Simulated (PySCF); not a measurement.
## From a computed spectrum to the compound

A species of 7 atoms with charge 0 has these harmonic modes (PBE0, small Gaussian bases with core potentials, PySCF 2.14.0):

```json
{"cm⁻¹": "-10", "km/mol": "–", "symmetry": "a2''"}
{"cm⁻¹": "49", "km/mol": "9.2", "symmetry": "e'"}
{"cm⁻¹": "49", "km/mol": "9.2", "symmetry": "e'"}
{"cm⁻¹": "116", "km/mol": "10.4", "symmetry": "a2''"}
{"cm⁻¹": "130", "km/mol": "0.0", "symmetry": "e''"}
{"cm⁻¹": "130", "km/mol": "0.0", "symmetry": "e''"}
{"cm⁻¹": "144", "km/mol": "0.0", "symmetry": "a2'"}
{"cm⁻¹": "218", "km/mol": "0.2", "symmetry": "e'"}
{"cm⁻¹": "218", "km/mol": "0.2", "symmetry": "e'"}
{"cm⁻¹": "350", "km/mol": "0.0", "symmetry": "a1'"}
{"cm⁻¹": "371", "km/mol": "133.7", "symmetry": "e'"}
{"cm⁻¹": "371", "km/mol": "133.7", "symmetry": "e'"}
{"cm⁻¹": "2284", "km/mol": "130.0", "symmetry": "e'"}
{"cm⁻¹": "2284", "km/mol": "130.0", "symmetry": "e'"}
{"cm⁻¹": "2287", "km/mol": "0.0", "symmetry": "a1'"}
```

Which species is it, and in which structure?

Dy(CN)3 (singlet in the valence; each metal's 4f electrons, 9 of them, lie in its core potential, out of spins and levels):
```xyz
7

Dy    0.0000    0.0000    0.0000
C     2.3455    0.0000    0.0000
N     3.5119    0.0000    0.0000
C    -1.1727    2.0312    0.0000
N    -1.7560    3.0414    0.0000
C    -1.1727   -2.0312    0.0000
N    -1.7559   -3.0414    0.0000
```
 Negative wavenumbers this small are taken as noise. An lcecp potential fixes the number of 4f electrons, so in runs with it no electron can move into or out of that shell.
 The answer isn't unique; the calculation gave this one.

Timing: the PySCF run behind this (7 atoms in its input) took 42 s (wall time) on 2 threads of Arm Neoverse V2. The host was shared with other jobs.
